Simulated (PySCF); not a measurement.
**CH6GeO2**

CH6GeO2 is a small molecule, neutral, singlet. The structure, one conformer, was relaxed in the gas phase by PBE0-D3(BJ)/def2-SVP. No frequency run checks that it is a minimum.

SMILES: C[O][GeH2][OH]

| atom | x (Å) | y (Å) | z (Å) |
| --- | --- | --- | --- |
| Ge1 | -0.912 | 0.227 | -0.433 |
| O2 | -2.335 | -0.817 | -0.352 |
| O3 | 0.361 | -0.764 | 0.314 |
| C4 | 1.659 | -0.272 | 0.489 |
| H5 | -1.139 | 1.505 | 0.399 |
| H6 | -0.562 | 0.526 | -1.903 |
| H7 | -2.111 | -1.655 | 0.070 |
| H8 | 2.158 | -0.036 | -0.471 |
| H9 | 1.688 | 0.639 | 1.118 |
| H10 | 2.262 | -1.043 | 0.995 |

Shieldings: GIAO PBE0/pcSseg-2. Shifts are against computed references at the same level: C TMS (σ 184.1 ppm), H TMS (σ 31.24 ppm). Core levels by delta-SCF with SCAN, pcX-2 on the ionised atom and pcseg-1 elsewhere, spin-free X2C; from the vacuum level, for chosen atoms.

Problem. Give the NMR and core-level values of the distinct atoms.

Solution. 
```csv
atoms,bonded to,σ (ppm),δ (ppm),core level (eV)
Ge1,2 O + 2 H,1319.5,-,-
O2,1 Ge + 1 H,313.5,-,1s 538.20
O3,1 C + 1 Ge,316.6,-,1s 537.83
C4,1 O + 3 H,129.2,54.9,1s 292.41
H5,1 Ge,25.72,5.52,-
H6,1 Ge,25.71,5.54,-
H7,1 O,31.16,0.08,-
H8 H9 H10,1 C,27.61,3.64,-
```

Values are those of this one static structure, with the three H of a rotating XH3 group averaged; atoms that internal rotation interchanges would show their mean in an NMR spectrum.

Problem. Which of O2, O3 holds its core electrons tightest, and by how much against the loosest?

Solution. O2 (bonded to 1 Ge + 1 H), by 0.38 eV over O3 (bonded to 1 C + 1 Ge).

Problem. By CAM-B3LYP/def2-SVPD (TDDFT singlets, Tamm-Dancoff triplets, ionisation by delta-SCF), where does absorption start, and what does vertical ionisation take?

Solution. The lowest singlet lies at 6.92 eV (f 0.003), the strongest of the first 6 at 7.73 eV (f 0.095), the lowest triplet at 6.58 eV; vertical ionisation takes 10.40 eV.

Shieldings and excitations lack spin-orbit coupling, which matters at and next to atoms heavier than Zn.

The 3 runs behind this took 2.8 min in all, one thread each of AMD EPYC 7R43 64-Core on a shared host, launched as `OMP_NUM_THREADS=1 python cluster_run.py task.json out`.
